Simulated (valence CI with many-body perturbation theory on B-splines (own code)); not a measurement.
## Bh LXXV: electric-dipole lines

Level of theory: relativistic CI+MBPT: five valence electrons over a frozen Dirac-Fock core [Ar] 3d10, a basis of 9 s, 9 p, 8 d, 6 f, 3 g, 1 h functions for each j, with the one-electron correlation potential Σ1, the two-electron term Σ2, the three-electron term Σ3, Breit, model QED; selected CI, second order for the rest (own B-spline code, finite nucleus).

The last digits are not significant, and no measured levels were compared; by estimate large intervals hold to a few tenths of a per cent, small ones and those within an open d or f shell to about a per cent. Among the levels kept, up to 560 cm⁻¹ of a level comes from second order outside the variational space, and about a tenth of that is noise between levels of different J, which matters for small intervals.

Lines 151 to 200 of 238 in falling wavelength, among levels below 108.27 Ry, chosen from the strongest by gf and those to the six lowest levels. Wavelengths and rates use the calculated energies. Electric multipoles are in the length gauge, E1 and E2 with the static RPA response of the core. Weak lines are less certain than strong ones. Lines between different terms over intervals too small for the method are left out, as are lines whose strength nearly cancels. The highest levels of a list are the least certain.

Levels are named by their leading jj configuration (3d3/2^4 stands for four electrons in 3d with j = 3/2), which in mixed levels can hold well under half, so a name can repeat and another be missing. Letters in brackets count levels of one name in rising energy.

```csv
λ vac (Å),Upper,Lower,A (s⁻¹),S (a.u.)
27.66,(4s^2 4p1/2 4p3/2 4f5/2) J=5/2 [a],(4s^2 4p1/2 4p3/2 4d3/2) J=3/2 [a],1.54e+12,9.66e-02
27.58,(4s^2 4p1/2 4p3/2 4d5/2) J=3/2 [b],(4s^2 4p1/2 4p3/2^2) J=3/2,6.52e+08,2.70e-05
27.57,(4s^2 4p1/2 4p3/2 4f5/2) J=3/2 [a],(4s^2 4p1/2 4p3/2 4d3/2) J=1/2 [a],9.31e+11,3.85e-02
27.55,(4s^2 4p1/2 4p3/2 4f5/2) J=7/2 [a],(4s^2 4p1/2 4p3/2 4d3/2) J=5/2 [a],1.98e+12,1.64e-01
27.50,(4s^2 4p1/2^2 4f5/2) J=5/2,(4s^2 4p1/2^2 4d3/2) J=3/2,9.34e+11,5.75e-02
27.46,(4s^2 4p1/2 4p3/2 4d5/2) J=1/2,(4s^2 4p1/2 4p3/2^2) J=3/2,2.11e+11,4.32e-03
27.40,(4s^2 4p1/2 4p3/2 4f5/2) J=5/2 [b],(4s^2 4p1/2 4p3/2 4d3/2) J=3/2 [a],1.44e+11,8.79e-03
27.34,(4s^2 4p1/2 4p3/2 4f5/2) J=3/2 [b],(4s^2 4p1/2 4p3/2 4d3/2) J=1/2 [a],2.51e+11,1.01e-02
27.33,(4s^2 4p1/2 4p3/2 4f5/2) J=3/2 [b],(4s^2 4p1/2 4p3/2 4d3/2) J=3/2 [a],1.94e+11,7.83e-03
27.29,(4s^2 4p1/2 4p3/2 4f5/2) J=5/2 [b],(4s^2 4p1/2 4p3/2 4d3/2) J=5/2 [a],2.13e+11,1.28e-02
27.23,(4s^2 4p1/2 4p3/2^2) J=1/2,(4s^2 4p1/2^2 4d3/2) J=3/2,5.27e+06,1.05e-07
27.18,(4s 4p1/2^2 4p3/2 4d5/2) J=3/2 [b],(4s 4p1/2^2 4p3/2^2) J=5/2,7.04e+10,2.79e-03
27.09,(4s^2 4p1/2 4p3/2 4f5/2) J=9/2,(4s^2 4p1/2 4p3/2 4d3/2) J=7/2,2.89e+12,2.84e-01
26.94,(4s 4p1/2^2 4p3/2 4d5/2) J=5/2 [b],(4s 4p1/2^2 4p3/2^2) J=5/2,1.08e+11,6.25e-03
26.42,(4s^2 4p1/2 4d3/2 4d5/2) J=5/2 [b],(4s^2 4p1/2 4p3/2 4d3/2) J=5/2 [a],1.06e+11,5.81e-03
26.42,(4s^2 4p1/2 4d3/2 4d5/2) J=7/2 [b],(4s^2 4p1/2 4p3/2 4d3/2) J=7/2,1.38e+11,1.01e-02
26.26,(4s^2 4p1/2 4p3/2 4f5/2) J=3/2 [c],(4s^2 4p1/2 4p3/2 4d3/2) J=3/2 [a],1.26e+11,4.52e-03
25.91,(4s^2 4p1/2 4d3/2 4d5/2) J=7/2 [b],(4s^2 4p1/2 4p3/2 4d3/2) J=5/2 [a],1.26e+11,8.62e-03
24.76,(4s^2 4p1/2 4p3/2 4f5/2) J=5/2 [a],(4s 4p1/2^2 4p3/2^2) J=3/2,5.13e+10,2.31e-03
16.78,(4s 4p1/2^2 4d3/2^2) J=3/2,(4s^2 4p1/2^2 4f5/2) J=5/2,4.73e+08,4.41e-06
16.54,(4s 4p1/2^2 4d3/2^2) J=3/2,(4s^2 4p1/2 4p3/2^2) J=5/2,1.12e+08,1.00e-06
16.43,(4s 4p1/2^2 4d3/2^2) J=3/2,(4s^2 4p1/2 4p3/2^2) J=3/2,3.01e+03,2.64e-11
16.32,(4s 4p1/2^2 4p3/2 4d3/2) J=5/2 [a],(4s^2 4p1/2^2 4d5/2) J=5/2,1.07e+09,1.38e-05
16.30,(4s 4p1/2^2 4p3/2 4d3/2) J=3/2 [a],(4s^2 4p1/2^2 4d5/2) J=5/2,1.36e+08,1.17e-06
16.12,(4s 4p1/2^2 4p3/2 4d3/2) J=7/2,(4s^2 4p1/2^2 4d5/2) J=5/2,9.66e+10,1.60e-03
15.80,(4s 4p1/2^2 4p3/2 4d3/2) J=3/2 [b],(4s^2 4p1/2^2 4d5/2) J=5/2,1.18e+10,9.23e-05
15.65,(4s 4p1/2^2 4p3/2 4d3/2) J=5/2 [b],(4s^2 4p1/2^2 4d5/2) J=5/2,9.12e+09,1.04e-04
14.62,(4s^2 4p1/2 4d3/2^2) J=5/2,(4s^2 4p1/2^2 4d5/2) J=5/2,2.05e+08,1.90e-06
13.98,(4s^2 4p1/2 4d3/2^2) J=3/2,(4s^2 4p1/2^2 4d5/2) J=5/2,2.58e+10,1.39e-04
13.65,(4s 4p1/2^2 4p3/2 4d3/2) J=5/2 [a],(4s^2 4p1/2^2 4d3/2) J=3/2,6.87e+10,5.17e-04
13.64,(4s 4p1/2^2 4p3/2 4d5/2) J=5/2 [a],(4s^2 4p1/2^2 4d5/2) J=5/2,2.15e+12,1.61e-02
13.63,(4s 4p1/2^2 4p3/2 4d3/2) J=3/2 [a],(4s^2 4p1/2^2 4d3/2) J=3/2,5.45e+11,2.73e-03
13.62,(4s 4p1/2^2 4p3/2 4d3/2) J=1/2 [a],(4s^2 4p1/2^2 4d3/2) J=3/2,1.90e+10,4.74e-05
13.60,(4s 4p1/2^2 4p3/2^2) J=5/2,(4s^2 4p1/2^2 4p3/2) J=3/2,3.14e+12,2.34e-02
13.52,(4s 4p1/2^2 4p3/2 4d5/2) J=7/2 [a],(4s^2 4p1/2^2 4d5/2) J=5/2,7.29e+11,7.12e-03
13.48,(4s 4p1/2^2 4p3/2 4d5/2) J=3/2 [a],(4s^2 4p1/2^2 4d5/2) J=5/2,1.42e+12,6.89e-03
13.37,(4s 4p1/2^2 4p3/2 4d5/2) J=7/2 [b],(4s^2 4p1/2^2 4d5/2) J=5/2,9.96e+12,9.39e-02
13.28,(4s 4p1/2^2 4p3/2 4d3/2) J=3/2 [b],(4s^2 4p1/2^2 4d3/2) J=3/2,7.88e+12,3.65e-02
13.22,(4s 4p1/2^2 4p3/2^2) J=1/2,(4s^2 4p1/2^2 4p3/2) J=3/2,7.92e+12,1.81e-02
13.20,(4s 4p1/2^2 4p3/2^2) J=3/2,(4s^2 4p1/2^2 4p3/2) J=3/2,1.46e+13,6.63e-02
13.18,(4s 4p1/2^2 4p3/2 4d5/2) J=3/2 [b],(4s^2 4p1/2^2 4d5/2) J=5/2,9.28e+12,4.19e-02
13.18,(4s 4p1/2^2 4p3/2 4d3/2) J=5/2 [b],(4s^2 4p1/2^2 4d3/2) J=3/2,1.59e+13,1.08e-01
13.16,(4s 4p1/2^2 4p3/2 4d3/2) J=1/2 [b],(4s^2 4p1/2^2 4d3/2) J=3/2,1.29e+13,2.90e-02
13.12,(4s 4p1/2^2 4p3/2 4d5/2) J=5/2 [b],(4s^2 4p1/2^2 4d5/2) J=5/2,8.08e+12,5.41e-02
12.57,(4s^2 4p1/2 4d3/2 4d5/2) J=7/2 [a],(4s^2 4p1/2^2 4d5/2) J=5/2,3.64e+09,2.85e-05
12.53,(4s^2 4p1/2 4d3/2 4d5/2) J=5/2 [a],(4s^2 4p1/2^2 4d5/2) J=5/2,7.10e+11,4.14e-03
12.53,(4s^2 4p1/2 4p3/2 4d3/2) J=5/2 [a],(4s^2 4p1/2^2 4p3/2) J=3/2,9.38e+09,5.46e-05
12.50,(4s^2 4p1/2 4p3/2 4d3/2) J=3/2 [a],(4s^2 4p1/2^2 4p3/2) J=3/2,1.35e+12,5.21e-03
12.50,(4s^2 4p1/2 4p3/2 4d3/2) J=1/2 [a],(4s^2 4p1/2^2 4p3/2) J=3/2,2.09e+09,4.03e-06
12.47,(4s^2 4p1/2 4d3/2 4d5/2) J=3/2 [a],(4s^2 4p1/2^2 4d5/2) J=5/2,3.06e+11,1.17e-03
```

Run time: the calculation behind this needed 5.8 min (wall time) on one thread of AMD EPYC 7R43 (Zen 3). The host was shared, so the time is rough.
